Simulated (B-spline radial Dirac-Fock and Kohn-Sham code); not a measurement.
**X-ray scattering factor of Ra⁸⁷⁺**

System: radium as Ra⁸⁷⁺, 1s1.

Calculated with a radial B-spline solver, using Dirac-Fock orbitals of the configuration average with a finite nucleus. f₀ is the Fourier transform of the spherical electron density, S the Waller-Hartree incoherent function, and s = sin θ/λ. The electron scattering factor follows from the Mott-Bethe formula f_e = 0.023934 Å⁻¹·(Z − f₀)/s².

| s (Å⁻¹) | f₀ | S | f_e (Å) |
| --- | --- | --- | --- |
| 0 | 1.000 | 0.000 | – |
| 0.05 | 1.000 | 0.000 | 832.903 |
| 0.06 | 1.000 | 0.000 | 578.405 |
| 0.08 | 1.000 | 0.000 | 325.353 |
| 0.09 | 1.000 | 0.000 | 257.069 |
| 0.12 | 1.000 | 0.000 | 144.601 |
| 0.15 | 1.000 | 0.000 | 92.545 |
| 0.19 | 1.000 | 0.000 | 57.680 |
| 0.24 | 1.000 | 0.000 | 36.150 |
| 0.3 | 1.000 | 0.000 | 23.136 |
| 0.38 | 1.000 | 0.001 | 14.420 |
| 0.48 | 1.000 | 0.001 | 9.038 |
| 0.6 | 0.999 | 0.002 | 5.784 |
| 0.75 | 0.999 | 0.002 | 3.702 |
| 0.95 | 0.998 | 0.004 | 2.307 |
| 1.2 | 0.997 | 0.006 | 1.446 |
| 1.51 | 0.995 | 0.010 | 0.913 |
| 1.9 | 0.992 | 0.015 | 0.577 |
| 2.39 | 0.988 | 0.024 | 0.365 |
| 3.01 | 0.981 | 0.038 | 0.230 |
| 3.79 | 0.970 | 0.059 | 0.145 |
| 4.77 | 0.953 | 0.091 | 0.092 |
| 6.01 | 0.928 | 0.140 | 0.058 |

f₀ starts at the number of electrons, 1. The sum of ⟨r²⟩ over the electrons is 0.0002896 bohr². For an ion f_e diverges as s goes to zero, because of the net charge.
